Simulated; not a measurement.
Reactions of CH5BClFSi, SMILES `BC[SiH](F)Cl`.

Computed with an electronic-structure code on PBE0-D4/def2-TZVP structures; ΔE is electronic, products minus reactants. CBS: MP2 limit from def2 TZ/QZ plus the TZ coupled-cluster correction, frozen cores. This one scheme is used for every species. Each species was taken in one conformer, which may not be the lowest. Close contacts that the SMILES don't draw, and that count in the energies: S···B 2.11 Å in `BCS[SiH](F)Cl`.

Problem. Order these by ΔE at CCSD(T)/CBS, lowest first. (An estimate is asked.)
A. `BC[SiH](F)Cl` + `N[SiH3]` → `BCN[SiH3]` + `F[SiH2]Cl`
B. `BC[SiH](F)Cl` + `BCS` → `BCS[SiH](F)Cl` + `BC`
C. `BC[SiH](F)Cl` + `[OH][AlH][OH]` → `B[O][AlH][OH]` + `C[SiH](F)Cl`
D. `BC[SiH](F)Cl` + `C#N` → `N#C[SiH](F)Cl` + `BC`

Solution. C (-1.31 eV), B (-0.71 eV), D (-0.03 eV), A (+1.16 eV).

Largest T1 diagnostic: 0.014, for `C#N`.

Wall times of runs on species here: PBE0-D4/def2-TZVP vibrational analysis (12 runs), 3.6 s to 4.2 min each. They ran on 2 to 4 threads of various AMD EPYC, Arm Neoverse and Intel Xeon processors (where recorded). Some shared hosts; development build.
